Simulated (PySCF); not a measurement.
C₃H₉AlS.
Atom-mapped SMILES: `[CH3:1][CH2:2][S:3][AlH:4][CH3:5]` (hydrogens: H6, H7, H8 on C1; H9, H10 on C2; H11 on Al4; H12, H13, H14 on C5)

A GFN2-xTB structure with every atom displaced at random (by about 0.01 Å) was refined with PySCF, PBE0-D3(BJ)/def2-SVP geometry optimisation, gas phase. Values at the start:

```csv
coordinate,start
C1–C2,1.495 Å
C1–H6,1.124 Å
C2–S3,1.833 Å
C2–H9,1.113 Å
S3–Al4,2.241 Å
Al4–C5,1.949 Å
Al4–H11,1.562 Å
C5–H12,1.100 Å
C1–C2–S3,110.2°
C2–S3–Al4,98.0°
S3–Al4–C5,122.5°
C2–S3–Al4–C5,-175°
```

**Question.** How do these coordinates change at the PBE0-D3(BJ)/def2-SVP level?

**Answer.** 
```tsv
coordinate	PBE0-D3(BJ)/def2-SVP (Å or °)	change
S3–Al4	2.184	-0.057
Al4–H11	1.592	+0.030
C1–H6	1.102	-0.022
C1–C2	1.515	+0.020
C2–H9	1.100	-0.013
C2–S3	1.839	+0.006
Al4–C5	1.951	+0.002
C5–H12	1.101	+0.001
S3–Al4–C5	118.3	-4.2
C2–S3–Al4	101.9	+3.9
C1–C2–S3	112.9	+2.7
C2–S3–Al4–C5	-178	-3
```

The energy falls by 10.9 kJ/mol over 5 energy and gradient evaluations, the largest force component goes from 0.0366 to 3.0e-04 Eh/bohr, and the atoms move by 0.123 Å rms after alignment. The bond that changes most is S3–Al4 (ends: sulfur bonded to Al and C; aluminium bonded to C, S and H), which shortens by 0.057 Å. Bonds longer at the end by more than 0.005 Å: 6 of 13; shorter: 3. Rotational constants go from 6607, 1444, 1301 to 7008, 1412, 1286 MHz.

The run used 123 basis functions and 29 SCF cycles in all.

Stationary, but not proved a minimum. One conformer, not necessarily the lowest.

The values belong to the conformer `[CH3:1][CH2:2][S:3][AlH:4][CH3:5]`: C1–C2–S3–Al4 89°, C2–S3–Al4–C5 -178°.

The PBE0-D3(BJ)/def2-SVP geometry optimisation behind this (14 atoms in its input) took 30 s on one thread of Arm Neoverse V1, with a peak memory of 0.51 GiB. The host was shared, so the time is rough.
